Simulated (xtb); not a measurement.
Br3Sb, charge -2, singlet, geometry from GFN2-xTB of the parent state (a state made from the parent by changing its charge). The geometry is T-shaped and was not relaxed at this charge. The HOMO lies at +5.5 eV: as an isolated gas-phase species this dianion is not bound against losing an electron, and only the small atom-centred basis holds the extra charge, so the results describe a model state.

xtb was given this input:
```
$ xtb mol.xyz --gfn 1 --chrg -2 --uhf 0 --json

# file mol.xyz
4

Sb     0.48437488    -0.14074905     0.02308116
Br    -0.13874346    -2.90734237     0.00130489
Br     1.43832259     2.52971228     0.06062194
Br    -2.00538253     0.58272157    -0.09555938
```

Question: What does this run give for the HOMO-LUMO gap, total energy, partial charges in atom order?

Answer: 
- HOMO-LUMO gap = 1.89 eV
- total energy = -14.4295 Eh
- partial charges in atom order = Sb1 -0.37, Br2 -0.58, Br3 -0.58, Br4 -0.47
